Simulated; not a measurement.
Reaction (cleavage of the Si–B bond): `CB[SiH2][SiH2]F` + HCl → `F[SiH2][SiH2]Cl` + `BC`

Computed with an electronic-structure code on PBE0-D4/def2-TZVP structures; ΔE is electronic, products minus reactants. CCSD(T)/CBS adds triple-zeta CCSD(T) − MP2 to the extrapolated MP2 energy (def2 sets, frozen cores). This one scheme is used for every species. Functionals use def2-TZVPP. B3LYP here is the variant with VWN-RPA as its local correlation; programs differ in this. One conformer a species, not always the lowest.

```json
{"level": "PBE-D4", "ΔE (kcal/mol)": "-19.6"}
{"level": "r2SCAN-D4", "ΔE (kcal/mol)": "-22.4"}
{"level": "B3LYP", "ΔE (kcal/mol)": "-24.4"}
{"level": "CCSD/def2-TZVPP", "ΔE (kcal/mol)": "-23.2"}
```

**Question.** What does CCSD(T)/CBS give? (Estimate.)

**Answer.** The calculation gave: -23.6 kcal/mol. The listed levels differ from it by 4.0, 1.2, -0.8, 0.4 kcal/mol.

Largest T1 diagnostic among the species: 0.013.

In def2-TZVPP, CCSD(T) changes the Hartree–Fock value by +7.2 kcal/mol (the triples alone add +0.8 kcal/mol) and MP2 changes it by +4.7 kcal/mol. The D4 term adds +0.9 kcal/mol with B3LYP and +0.6 kcal/mol with PBE0; it sums over pairs of atoms, weighted by their polarisabilities, and B3LYP, whose exchange is more repulsive, gets the larger term.

CCSD(T)/CBS has its own doubt, a few kJ/mol and more with outer-core shells, so smaller differences from it don't rank the levels.

Wall times of runs on species here (2 to 13 atoms): PBE-D4/def2-TZVPP single point (4 runs), 0.25 to 2.9 s each; PBE0-D4/def2-TZVP vibrational analysis (3 runs), 1.5 s to 3.1 min each. They ran on 2 to 4 threads of AMD EPYC 7R13 or Arm Neoverse V2 (where recorded). Some hosts were shared, so the times are rough. The program was a development build.
